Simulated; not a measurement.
`[CH3][GeH2][C]#CF` + HCl → `[CH3][GeH2][Cl]` + `C#CF`  (ligand exchange at a Ge–C bond)

Gas-phase electronic energies from the program, PBE0-D4/def2-TZVP geometries. CCSD(T)/CBS adds triple-zeta CCSD(T) − MP2 to the extrapolated MP2 energy (def2 sets, frozen cores). This one scheme is used for every species. Functionals use def2-TZVPP. B3LYP here is the variant with VWN-RPA as its local correlation; programs differ in this. For Ge outer-core shells are correlated without core-valence functions, which leaves a few kJ/mol of doubt a bond. Scalar relativity is left out up to krypton.

| level | ΔE (kcal/mol) |
| --- | --- |
| PBE0-D4 | -13.2 |
| B3LYP-D4 | -13.8 |
| revPBE | -13.1 |
| CCSD(T)/def2-TZVPP | -10.9 |

Q: What does CCSD(T)/CBS give? (Estimate.)

A: Computed: -12.3 kcal/mol. The listed levels differ from it by -0.9, -1.5, -0.8, 1.4 kcal/mol.

Largest T1 diagnostic among the species: 0.013.

Leaving LDA and LC-ωPBE aside and taking each functional with its dispersion term where it has one, the values, not all of them listed here, spread over 1.9 kcal/mol, from BHLYP-D4 to PBE-QIDH. LDA lies +0.9 kcal/mol from PBE without D4. At CCSD(T), def2-SVP lies +1.1 kcal/mol from the extrapolated value and def2-TZVPP +1.4 kcal/mol.

CCSD(T)/CBS has its own doubt, a few kJ/mol and more with outer-core shells, so smaller differences from it don't rank the levels.

Wall-clock times of runs on species here (2 to 10 atoms): B3LYP-D4/def2-TZVPP single point (4 runs), 0.25 to 5.5 s each; PBE0-D4/def2-TZVP vibrational analysis (4 runs), 1.5 s to 1.7 min each. They ran on 2 to 4 threads of AMD EPYC 7R13 or Intel Xeon 6975P-C (where recorded). Some hosts were shared with other jobs. The program was a development build.
